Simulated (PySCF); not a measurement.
**C₆ coefficients of unlike pairs at UHF**

Calculated with PySCF 2.14 from the dipole response of each species, C₆(A,B) = (3/π) ∫ α_A(iu) α_B(iu) du, in atomic units, from isotropic polarisabilities. For ions this is the dispersion term alone; charge-induced terms of lower order in 1/R come first.

| species | configuration | basis | relativity | α (bohr³) | C₆ (like pair) |
| --- | --- | --- | --- | --- | --- |
| F²⁺ | [He] 2s2 2p3 (4S) | aug-cc-pVQZ with one added diffuse shell each of s, p, d, f, g type (7s6p5d4f3g) | none | 1.273 | 1.561 |
| Bi²⁺ | [Xe] 4f14 5d10 6s2 6p1 (2P) | aug-cc-pwCVTZ-DK3 (11s10p8d5f1g) | spin-free X2C | 16.93 | 127.0 |
| Ne⁺ | [He] 2s2 2p5 (2P) | aug-cc-pwCVQZ (9s8p6d4f2g) | none | 1.245 | 2.143 |
| Rn | [Rn] (1S) | aug-cc-pVQZ-PP with ECP60MDF (7s7p5d3f2g) | core potential | 32.82 | 397.1 |

**Question.** Estimate C₆ for Ne⁺ with Bi²⁺.

**Answer.** The integral gives 14.96. The combination rule 2 C_A C_B / (C_A α_B/α_A + C_B α_A/α_B) gives 14.15 and the geometric mean 16.50.

No spin-orbit coupling is included.

The other pairs:

```
     pair     C₆
  Rn, F²⁺  22.49
 Ne⁺, F²⁺  1.817
Bi²⁺, F²⁺  13.35
 Rn, Bi²⁺  222.9
  Rn, Ne⁺  24.79
```
